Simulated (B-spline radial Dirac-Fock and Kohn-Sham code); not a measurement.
**Magnetic form factor of the 4d shell of Hs⁶⁸⁺**

System: hassium as Hs⁶⁸⁺, configuration [Kr] 4d4 (predicted ground configuration).

The computed values come from a B-spline atomic structure program: Dirac-Fock orbitals of the configuration average with a finite nucleus. ⟨j_K⟩ is the integral of the 4d radial density with the spherical Bessel function j_K(4πsr), s = sin θ/λ.

```
s (Å⁻¹)    ⟨j0⟩    ⟨j2⟩    ⟨j4⟩
      0  1.0000  0.0000  0.0000
   0.05  0.9987  0.0005  0.0000
    0.1  0.9949  0.0020  0.0000
   0.15  0.9886  0.0046  0.0000
    0.2  0.9797  0.0081  0.0000
   0.25  0.9685  0.0125  0.0001
    0.3  0.9549  0.0179  0.0001
   0.35  0.9391  0.0241  0.0002
    0.4  0.9211  0.0311  0.0004
   0.45  0.9010  0.0388  0.0006
    0.5  0.8791  0.0472  0.0008
    0.6  0.8300  0.0656  0.0017
    0.7  0.7752  0.0857  0.0031
    0.8  0.7157  0.1067  0.0050
    0.9  0.6531  0.1279  0.0077
      1  0.5887  0.1486  0.0112
    1.1  0.5239  0.1682  0.0155
    1.2  0.4598  0.1860  0.0207
    1.4  0.3385  0.2145  0.0335
    1.6  0.2321  0.2313  0.0492
```

Radial moments of the shell: ⟨r²⟩ = 0.06937, ⟨r⁴⟩ = 0.007016, ⟨r⁶⟩ = 0.0009226 in powers of bohr.
